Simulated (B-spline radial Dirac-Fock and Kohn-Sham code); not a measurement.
# Auger decay of the L3 hole in Ra⁷⁺

System: the Ra⁷⁺ ion, configuration [Xe] 4f14 5d10 6s2 6p1.

Calculated with a radial atomic solver, using independent-particle radiative and Coulomb Auger rates from relativistic LDA hole-state orbitals, with Dirac-Fock energies. Kinetic energies are configuration averages from the vacuum level; the two-hole energies are estimated from single-hole states.

```csv
transition,kinetic energy (eV),width (meV),share (%)
L3-M1M3,6655.7,131,3.0
L3-M2M3,6983.1,226,5.2
L3-M3M3,7684.4,261,6.0
L3-M3M4,8219.4,295,6.8
L3-M3M5,8368.4,386,8.9
L3-M4M5,8893.0,814,18.7
L3-M5M5,9039.2,513,11.8
L3-M4N5,11445.3,126,2.9
L3-M5N4,11553.8,154,3.5
L3-M5N5,11589.3,183,4.2
```

The listed channels hold 71 % of the non-radiative rate. Summed by principal shells, of 4.36 eV in all: LMM 64.8 %, LMN 26.9 %, LMO 4.6 %, LNN 2.6 %, LNO 0.9 %.
